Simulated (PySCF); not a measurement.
Compound: C₂H₈BPSi.
Bonds: C1–C2 (double), C2–B3, B3–P4, P4–Si5. Hydrogens: H6, H7 on C1; H8 on C2; H9 on B3; H10 on P4; H11, H12, H13 on Si5.

Method used: PBE0-D3(BJ)/def2-SVP geometry optimisation, gas phase (PySCF 2.14.0).

Task: What internal coordinates does the optimisation give?

Result: 
| bond | length (Å) | order |
| --- | --- | --- |
| C1=C2 | 1.344 | double |
| C2–B3 | 1.548 | single |
| B3–P4 | 1.886 | single |
| P4–Si5 | 2.247 | single |
| C1–H6 | 1.095 | single |
| C1–H7 | 1.096 | single |
| C2–H8 | 1.098 | single |
| B3–H9 | 1.212 | single |
| P4–H10 | 1.424 | single |
| Si5–H11, Si5–H12, Si5–H13 | 1.493 | single |

Bonds in one row agree within 0.01 Å and their mean is given. Orders are formal, as drawn. A selection of angles:
| angle | degrees |
| --- | --- |
| C2–C1–H6 | 122.3 |
| C2–C1–H7 | 121.6 |
| H6–C1–H7 | 116.1 |
| C1–C2–B3 | 124.3 |
| C1–C2–H8 | 117.2 |
| B3–C2–H8 | 118.4 |
| C2–B3–P4 | 125.4 |
| C2–B3–H9 | 119.7 |
| P4–B3–H9 | 114.6 |
| B3–P4–Si5 | 100.4 |
| B3–P4–H10 | 104.2 |
| Si5–P4–H10 | 101.0 |
| P4–Si5–H11 | 106.6 |
| P4–Si5–H12 | 114.4 |
| H11–Si5–H12 | 109.1 |

Torsions: C1–C2–B3–P4 -17° (synperiplanar); C2–B3–P4–Si5 -137° (anticlinal). The mirror-image conformer, all signs reversed, is as good.

Of the pairs four or more bonds apart, P4···H7 is among the closest relative to their van der Waals radii: 3.04 Å, 101 % of the sum of Bondi's values. Si5 (SiH3 silicon) is distorted tetrahedral (angles from 106.6° to 114.4°). P4 (three-coordinate phosphorus) is pyramidal (angles 104.2°, 101.0° and 100.4°, sum 305.5°, 0.78 Å off the plane of its three neighbours). B3 (three-coordinate boron) is planar (angles 125.4°, 119.7° and 114.6°, sum 359.7°, 0.04 Å off the plane of its three neighbours).

Point group: C1 (no symmetry element, even within 0.4 Å). Whether it is a minimum is left open (no frequencies). The numbers are those of one conformer.

Hardware: one thread of an Arm Neoverse V2, no GPU (shared host). Cost: 27 s of wall time, 0.54 GiB resident at most. That covers the optimisation of the geometry.
